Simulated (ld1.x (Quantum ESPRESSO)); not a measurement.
**LDA (PZ) PAW dataset for Co (Z = 27), scalar-relativistic all-electron reference.**

```json
{
 "Element": "cobalt (Co)",
 "Generator": "ld1.x (Quantum ESPRESSO) 7.5",
 "Type": "PAW",
 "Functional": "LDA (PZ)",
 "Relativity": "scalar-relativistic",
 "Frozen core": "[Ne]",
 "Valence charge": "17",
 "Reference configuration": "3s2 3p6 3d7 4s2 4p0",
 "Partial waves": "3s (bound): rcut 1.05, rcutus 1.10 bohr; 4s (bound): rcut 1.05, rcutus 1.10 bohr; 3p (bound): rcut 1.55, rcutus 1.80 bohr; 4p (bound, empty): rcut 1.55, rcutus 1.80 bohr; 3d (bound): rcut 0.90, rcutus 1.15 bohr; 3d channel at 0.8 Ry: rcut 0.90, rcutus 1.15 bohr",
 "Local potential": "all-electron potential smoothed inside 1.00 bohr (lloc = -1)",
 "Core correction": "Bessel-smoothed model core inside 0.70 bohr",
 "Augmentation charge": "BESSEL, radius 0.95 bohr"
}
```

All-electron outer shells of the reference configuration (LDA (PZ), scalar-relativistic, ld1.x):

```tsv
shell	level (eV)	outermost node (bohr)	outermost maximum (bohr)
2s	-897.10	0.08	0.21
2p	-769.46	–	0.17
3s	-101.87	0.31	0.67
3p	-65.51	0.28	0.68
3d	-8.46	–	0.66
4s	-5.68	0.96	2.29
4p	-1.39	1.05	3.21
```

**Question.** Is the overlap operator S = 1 + Σ q|β⟩⟨β| positive definite (Bessel basis up to 400 Ry)?

**Answer.** No: its lowest eigenvalue is -1.373, in the s channel, so the generalised eigenproblem breaks down once the basis is large enough.

**Question.** Tests: 3s2 3p6 3d7 4s1 4p0; 3s2 3p6 3d7 4s0 4p0; 3s2 3p6 3d6 4s0 4p0; 3s2 3p6 3d7 4s0 4p1; 3s2 3p6 3d7 4s0 4p2; 3s1 3p6 3d7 4s2 4p0; 3s2 3p6 3d8 4s0 4p0. Which has the largest error in its energy relative to the reference configuration, and how large is it?

**Answer.** 3s1 3p6 3d7 4s2 4p0, with -35 meV (all-electron minus pseudo) on +109.99 eV.

The ghost test of this file was not conclusive. Its overlap operator is not positive definite in a basis up to 400 Ry (lowest eigenvalue s -1.37), so the file is unfit for use: the generalised eigenproblem breaks down once the basis is large enough, and its test numbers describe a broken file.

Time and hardware: the run behind this took 3.6 s of wall time on one thread (processor not recorded).
